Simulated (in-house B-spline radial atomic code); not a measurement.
Ionisation energies with and without relativity, with size and susceptibility from the Dirac run. Dirac energy differences include first-order Breit, QED and recoil terms. NIST's values go from ground level to ground level; the uncertainty of those that are theory runs from under 0.1 % in few-electron ions to several per cent in heavy many-electron ones. Computed with a B-spline radial code for spherical atoms: non-relativistic Hartree-Fock and Dirac-Hartree-Fock, averages of the configuration (point nuclei without relativity, finite nuclei with it).

Some pairs differ by more than the removed electron.

| ion | configuration | configuration after | ionisation non-relativistic (eV) | ionisation Dirac Breit and QED (eV) | tabulated value (eV) | tabulated kind | radius at density 0.001 (bohr) | diamagnetic susceptibility (10⁻⁶ cm³/mol) |
| --- | --- | --- | --- | --- | --- | --- | --- | --- |
| At+ | [Xe] 4f14 5d10 6s2 6p4 | [Xe] 4f14 5d10 6s2 6p3 | 17.765 | 18.099 | 17.88 | semi-empirical | 4.343 | -50.983 |
| Rn+ | [Xe] 4f14 5d10 6s2 6p5 | [Xe] 4f14 5d10 6s2 6p4 | 19.381 | 19.780 | 18.99 | tabulated theory | 4.285 | -51.631 |
| Fr+ | [Xe] 4f14 5d10 6s2 6p6 | [Xe] 4f14 5d10 6s2 6p5 | 21.025 | 21.497 | 22.4 | semi-empirical | 4.217 | -51.99 |
| Ra+ | [Rn] 7s1 | [Xe] 4f14 5d10 6s2 6p6 | 8.544 | 9.436 | 10.14718 | measured | 4.824 | -64.513 |
| Ac+ | [Rn] 7s2 | [Rn] 7s1 | 9.565 | 10.542 | 11.75 | semi-empirical | 5.243 | -72.046 |
| Th+ | [Rn] 6d1 7s2 | [Rn] 5f1 6d1 | - | 11.928 | 12.1 | measured | 5.19 | -72.912 |
| Pa+ | [Rn] 5f2 7s2 | [Rn] 5f2 6d1 | 7.326 | 11.390 | 11.9 | semi-empirical | 5.135 | -69.835 |

Cost: 27 timed runs behind this took 0.11 to 2.6 s of wall time each (median 1.6 s), on one thread (processor not recorded).
